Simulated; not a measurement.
Reactions of C2H9NSi2 (`C=C[SiH2]N[SiH3]`).

Computed with an electronic-structure code on PBE0-D4/def2-TZVP structures; ΔE is electronic, products minus reactants. CCSD(T)/CBS adds triple-zeta CCSD(T) − MP2 to the extrapolated MP2 energy (def2 sets, frozen cores). This one scheme is used for every species. Double bonds are as drawn, so ΔE can hold a change between cis and trans. Functionals use def2-TZVPP. B3LYP here is the variant with VWN-RPA as its local correlation; programs differ in this. def2 core potentials past Kr. For As, I, Se outer-core shells are correlated without core-valence functions, which leaves a few kJ/mol of doubt a bond. Scalar relativity is left out up to krypton. One conformer a species, not always the lowest. Close contacts that the SMILES don't draw, and that count in the energies: I···B 2.50 Å in `BCI`; N···B 1.92 Å in `B/C=N\BO`.

```tsv
reaction	B2PLYP (kJ/mol)	B3LYP-D4 (kJ/mol)	ωB97M-V (kJ/mol)	CCSD(T)/CBS(def2) (kJ/mol)
`C=C[SiH2]N[SiH3]` + `S[SiH](Cl)Cl` → `C=C[SiH2]S[SiH](Cl)Cl` + `N[SiH3]`	-4	-14	-12	-11
`C=C[SiH2]N[SiH3]` → `C=CN[SiH3]` + `[SiH2]`	326	322	328	338
`C=C[SiH2]N[SiH3]` + `C[AsH]C` → `C[As](C)[SiH3]` + `C=C[SiH2]N`	33	28	30	30
`C=C[SiH2]N[SiH3]` + `B[S][AlH2]` → `C=C[SiH2][S][AlH2]` + `BN[SiH3]`	-62	-67	-67	-64
`C=C[SiH2]N[SiH3]` + `[SiH3]S` → `C=C[SiH2][SiH2]S` + `N[SiH3]`	62	55	61	58
`C=C[SiH2]N[SiH3]` + `N[Si](O)(O)F` → `C=C[SiH2][Si](O)(O)F` + `NN[SiH3]`	329	315	328	334
`C=C[SiH2]N[SiH3]` + `OC(F)[SeH]` → `[SiH3]N[SiH2][SeH]` + `C=CC(O)F`	-89	-89	-93	-94
`C=C[SiH2]N[SiH3]` + `BCI` → `C=C[SiH2]I` + `BCN[SiH3]`	36	32	33	42
`C=C[SiH2]N[SiH3]` → `C/C([SiH3])=N\[SiH3]`	121	114	124	129
`C=C[SiH2]N[SiH3]` + `B/C=N\BO` → `C=C[SiH2]N[SiH2]O` + `BC=NB`	-13	-22	-10	-13
```

Largest T1 diagnostic: 0.017, for `BC=NB`.

Wall-clock times of runs on species here (3 to 15 atoms): PBE0-D4/def2-TZVPP single point (27 runs), 0.25 to 12 s each on 2 to 4 threads, plus one NVIDIA H100 GPU for 3 of the runs; PBE0-D4/def2-TZVP vibrational analysis (19 runs), 0.9 s to 5.5 min each on 2 to 4 threads, plus one NVIDIA H100 GPU for one of the runs. They ran on various AMD EPYC, Arm Neoverse and Intel Xeon processors (where recorded). Some hosts and some GPUs were shared, so the times are rough. The program was a development build.
